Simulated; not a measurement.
Problem. Neutral livermorium, 116 electrons, occupied as [Rn] 5f14 6d10 7s2 7p4 (a chosen configuration; the ground configuration is not known). All-electron calculation, scalar-relativistic Kohn-Sham, LDA (Slater exchange, Perdew-Wang correlation), spin-polarised, spherical densities, finite nucleus; open shells are filled with parallel spins first (spin-orbit coupling, left out, can overturn this in heavy ions); Fermi nuclear charge, rms radius 6.12 fm (estimated from 0.836 A^(1/3) + 0.57 fm). Program: a radial shooting solver on a logarithmic mesh with Libxc functionals. Some entries of the table are withheld. Estimate them.

orbital  occ.  eigenvalue (eV)  r(max) (bohr)
1s up       1        -211841.9       0.004753
1s down     1        -211841.9       0.004753
2s up       1        -43930.49        0.03189
2s down     1        -43930.48        0.03189
2p up       3        -32109.87        0.03033
2p down     3        -32109.85        0.03033
3s up       1        -11885.83        0.09309
3s down     1        -11885.82        0.09309
3p up       3        -8749.211         0.1030
3p down     3        -8749.199         0.1030
3d up       5        -6985.749        0.08572
3d down     5        -6985.739        0.08572
4s up       1        -3464.475         0.2067
4s down     1        -3464.460         0.2067
4p up       3        -2451.270         0.2349
4p down     3        -2451.255         0.2349
4d up       5        -1782.013         0.2380
4d down     5        -1781.997         0.2380
4f up       7        -1179.319         0.1997
4f down     7        -1179.304         0.1997
5s up       1        -938.8006         0.4098
5s down     1        -938.7753         0.4098
5p up       3        -597.2072         0.4750
5p down     3        -597.1808         0.4750
5d up       5        -349.6877         0.5213
5d down     5        -349.6553         0.5213
6s up       1        -191.4259         0.7995
6s down     1        -191.3618         0.7995
5f up       7        -125.8942         0.5662
5f down     7        -125.8523         0.5661
6p up       3         -94.6279            (1)
6p down     3         -94.5512            (2)
6d up       5         -26.6173          1.215
6d down     5         -26.3791          1.214
7s up       1         -21.9658          1.741
7s down     1         -21.3314          1.732
7p up       3          -5.7788          2.496
7p down     1          -4.8969          2.487

Solution. 
(1) 6p up r(max) (bohr): 0.9729
(2) 6p down r(max) (bohr): 0.9729

The calculation behind this took 5.3 s of wall time on one thread (processor not recorded).
